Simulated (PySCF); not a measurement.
CH2N, charge -1, singlet, at a GFN2-xTB geometry (a state made from the parent by changing its charge); CASSCF(2,3)/cc-pVDZ in PySCF.

Starting point, a job that works:

Input for PySCF:
```python
from pyscf import gto, scf, mcscf
import numpy

mol = gto.M(
    atom='''
C    -0.454894    0.087261    0.011128
N     0.725526   -0.139175   -0.017748
H    -1.352104   -0.704724    0.068167
H    -0.997213    1.155387   -0.010697
''',
    basis='cc-pvdz',
    charge=-1,
    spin=0,
    verbose=4,
)

mf = scf.RHF(mol)
mf.kernel()
mc = mcscf.CASSCF(mf, 3, 2)
mc.fix_spin_(ss=0.0)
mc.kernel()
occ = numpy.linalg.eigvalsh(mc.fcisolver.make_rdm1(mc.ci, mc.ncas, mc.nelecas))[::-1]
ss = mc.fcisolver.spin_square(mc.ci, mc.ncas, mc.nelecas)[0]
print('natural occupations', occ.round(4), ' <S^2>', round(ss, 4))
```

It converges to -93.39570 Eh.

Edit:
```diff
 mf.kernel()
-mc = mcscf.CASSCF(mf, 3, 2)
+mc = mcscf.CASSCF(mf, 39, 2)
 mc.fix_spin_(ss=0.0)
```

Question: What does the program do after this edit?

Answer: The active space reaches past the basis. The run stops with an error: `AssertionError`.

Edit:
```diff
 mf.kernel()
-mc = mcscf.CASSCF(mf, 3, 2)
+mc = mcscf.CASSCF(mf, 2, 3)
 mc.fix_spin_(ss=0.0)
```

Question: Predict the outcome of the edited job.

Answer: The numbers of orbitals and electrons are swapped; PySCF takes orbitals first. The run stops with an error: `AssertionError`.
